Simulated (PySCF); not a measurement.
Electrostatic solvation of a mixed set.

Computed with PySCF at PBE0/pcSseg-1, non-relativistic, each on one gas-phase PBE0-D3(BJ)/def2-SVP geometry that isn't relaxed in the solvent. The solvent is an IEF-PCM continuum (cavity from Bondi-type radii × 1.2). The model holds no explicit solvent molecules, cavitation or dispersion.

Task: Order them by E(solvent) − E(gas) in chloroform (ε = 4.711), most negative first (kcal/mol).
A. `[CH3:1][C@H:2]1[CH2:3][CH2:4][SiH2:5][NH:6]1` with C1–C2–C3–C4 163°, C2–C3–C4–Si5 -37°, C3–C4–Si5–N6 19°, C4–Si5–N6–C2 3°
B. `CC#CCC#[O+]`
C. `[CH3:1][N:2]1[CH2:3][CH2:4][CH2:5][SiH2:6]1` with C1–N2–C3–C4 -169°, N2–C3–C4–C5 -41°, C3–C4–C5–Si6 36°, C4–C5–Si6–N2 -19°
D. `[CH3:1][PH2+:2][C:3]#[C:4][P:5]([CH3:6])[CH2:7][OH:8]` (charge +1) with C4–P5–C7–O8 53°, P5–C7–O8–H 163°
E. `[CH3:1][NH:2][C@@H:3]1[CH2:4][CH2:5][SiH2:6]1` with C1–N2–C3–C4 178°, N2–C3–C4–C5 -83°, C3–C4–C5–Si6 -25°, C4–C5–Si6–C3 20°, N2–C3–Si6–C5 90°

Result: B (-47.6), D (-44.5), E (-1.7), A (-1.5), C (-0.9).

```csv
SMILES,charge,ΔE (kcal/mol),polarisation term (kcal/mol),HOMO shift (eV),dipole gas (D),dipole solvent (D),atoms
CC#CCC#[O+],1,-47.6,-48.6,+3.41,–,–,11
C[PH2+]C#CP(C)CO,1,-44.5,-45.8,+2.68,–,–,19
CN[C@@H]1CC[SiH2]1,0,-1.7,-1.8,+0.04,1.09,1.36,17
C[C@H]1CC[SiH2]N1,0,-1.5,-1.5,+0.04,0.96,1.18,17
CN1CCC[SiH2]1,0,-0.9,-0.9,+0.05,0.77,0.95,17
```

The ions come first: each gains 44.5 kcal/mol or more, the neutral species gain 1.7 at most. The polarisation term is half the interaction of the solute with the induced surface charges. No dipole is given for ions, as it depends on the origin.

Time and hardware: 10 timed runs behind this (PBE0/pcSseg-1 NMR shielding; inputs of 11 to 19 atoms) took 7.1 to 56 s of wall time each (median 28 s), on one thread of various AMD EPYC, Arm Neoverse and Intel Xeon processors (where recorded). Some hosts were shared with other jobs.
